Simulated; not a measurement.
Input (MP2/def2-TZVP):

Input:
```yaml
crystal:
  periodic: [false, false, false]
  atoms:
    - {symbol: Ge, position_ang: [-0.00516926, 0.00502527, 0.57294344]}
    - {symbol: Cl, position_ang: [1.21986904, 1.42802193, -0.54084538]}
    - {symbol: Cl, position_ang: [-1.21013866, -1.43748127, -0.53763638]}
basis:
  gaussian:
    orbitals: def2-TZVP
magnetization: {spin_polarized: true, initial_magnetization: 2}
correlation: {method: mp2, electrons: outside_noble_gas}
relax: {f_tol: 0.003, max_steps: 100}
```

Output:

```
Functional definition: HF
these checks for a lower state are left out or cut short: cluster_reference
integrals: 0.11 GiB planned
818 factors; integrals over basis functions are off by at most 2.5e-4 eV
mean field: 0.56 GiB planned
mean field evaluation 1: about -81480.6867 eV, gradient 1.2e1 eV
mean field evaluation 2: about -81480.6879 eV, gradient 1.2e1 eV
mean field evaluation 4: about -81481.9512 eV, gradient 2.4e0 eV
mean field evaluation 8: about -81482.0612 eV, gradient 2.7e-1 eV
mean field -81482.06427527 eV, -2994.4106315894 hartree, gradient 6.3e-6 eV, S^2 2.013364; 0 other end points of the search recorded, 0 dependent functions left out
24 core orbitals not correlated
reference -81482.06427527 eV, -2994.4106315894 hartree; 10, 8 occupied and 88, 90 virtual orbitals, 818 factors
densities: 0.46 GiB planned
second order -11.88522925 eV of doubles, -0.00000000 eV of singles
the calculation of the forces begins
relax step   1: F+E_penalty+E_count = -81493.94950452 eV  Δ(F+E_penalty+E_count) = +0.000e0 eV  max|allowed force component| = 4.931e-1 eV/Å  Δτ_max = 0.0000 Å  (41 SCF iters, accepted)
these checks for a lower state are left out or cut short: starts, cluster_reference, orbital_swaps, neighbouring_geometries, increment
integrals: 0.11 GiB planned
818 factors; integrals over basis functions are off by at most 2.3e-4 eV
mean field: 0.56 GiB planned
mean field evaluation 16: about -81482.0782 eV, gradient 1.2e0 eV
mean field -81482.08791736 eV, -2994.4115004200 hartree, gradient 1.8e-6 eV, S^2 2.011794; 0 other end points of the search recorded, 0 dependent functions left out
24 core orbitals not correlated
reference -81482.08791736 eV, -2994.4115004200 hartree; 10, 8 occupied and 88, 90 virtual orbitals, 818 factors
densities: 0.46 GiB planned
second order -11.88047583 eV of doubles, -0.00000000 eV of singles
the calculation of the forces begins
relax step   2: F+E_penalty+E_count = -81493.96839319 eV  Δ(F+E_penalty+E_count) = -1.889e-2 eV  max|allowed force component| = 6.904e-2 eV/Å  Δτ_max = 0.0343 Å  (37 SCF iters, accepted)
these checks for a lower state are left out or cut short: starts, cluster_reference, orbital_swaps, neighbouring_geometries, increment
integrals: 0.11 GiB planned
818 factors; integrals over basis functions are off by at most 2.2e-4 eV
mean field: 0.56 GiB planned
mean field evaluation 32: about -81482.0894 eV, gradient 1.3e-6 eV
mean field -81482.08942942 eV, -2994.4115559872 hartree, gradient 1.3e-6 eV, S^2 2.011538; 0 other end points of the search recorded, 0 dependent functions left out
24 core orbitals not correlated
reference -81482.08942942 eV, -2994.4115559872 hartree; 10, 8 occupied and 88, 90 virtual orbitals, 818 factors
densities: 0.46 GiB planned
second order -11.87943394 eV of doubles, -0.00000000 eV of singles
the calculation of the forces begins
relax step   3: F+E_penalty+E_count = -81493.96886336 eV  Δ(F+E_penalty+E_count) = -4.702e-4 eV  max|allowed force component| = 5.852e-3 eV/Å  Δτ_max = 0.0081 Å  (40 SCF iters, accepted)
these checks for a lower state are left out or cut short: starts, cluster_reference, orbital_swaps, neighbouring_geometries, increment
integrals: 0.11 GiB planned
818 factors; integrals over basis functions are off by at most 2.3e-4 eV
mean field: 0.56 GiB planned
mean field -81482.08940201 eV, -2994.4115549801 hartree, gradient 1.3e-6 eV, S^2 2.011548; 0 other end points of the search recorded, 0 dependent functions left out
24 core orbitals not correlated
reference -81482.08940201 eV, -2994.4115549801 hartree; 10, 8 occupied and 88, 90 virtual orbitals, 818 factors
densities: 0.46 GiB planned
second order -11.87946291 eV of doubles, -0.00000000 eV of singles
the calculation of the forces begins
relax step   4: F+E_penalty+E_count = -81493.96886492 eV  Δ(F+E_penalty+E_count) = -1.561e-6 eV  max|allowed force component| = 2.248e-5 eV/Å  Δτ_max = 0.0003 Å  (27 SCF iters, accepted)
these checks for a lower state are left out or cut short: cluster_reference
integrals: 0.11 GiB planned
818 factors; integrals over basis functions are off by at most 2.3e-4 eV
mean field: 0.56 GiB planned
mean field -81482.08940201 eV, -2994.4115549801 hartree, gradient 1.3e-6 eV, S^2 2.011548; 1 other end points of the search recorded, 0 dependent functions left out
24 core orbitals not correlated
reference -81482.08940201 eV, -2994.4115549801 hartree; 10, 8 occupied and 88, 90 virtual orbitals, 818 factors
densities: 0.46 GiB planned
second order -11.87946291 eV of doubles, -0.00000000 eV of singles
the calculation of the forces begins
Total energy: -81493.96886492 eV, -2994.8481171899 hartree
Atom 0 at    -0.005195     0.005050     0.575789 Å, force     0.000000    -0.000000    -0.000004 eV/Å
Atom 1 at     1.192580     1.395815    -0.542232 Å, force    -0.000019    -0.000022     0.000002 eV/Å
Atom 2 at    -1.182824    -1.405299    -0.539095 Å, force     0.000019     0.000022     0.000002 eV/Å
Dipole moment:    -0.002415     0.002348     0.267654 e Å
Checks for a lower state left out: cluster_reference
```

This is an excited triplet: at this geometry the singlet lies 2.40 eV lower at RI-MP2/CBS(def2-TZVPPD,def2-QZVPPD)+[CCSD(T)-MP2]/def2-TZVPPD.
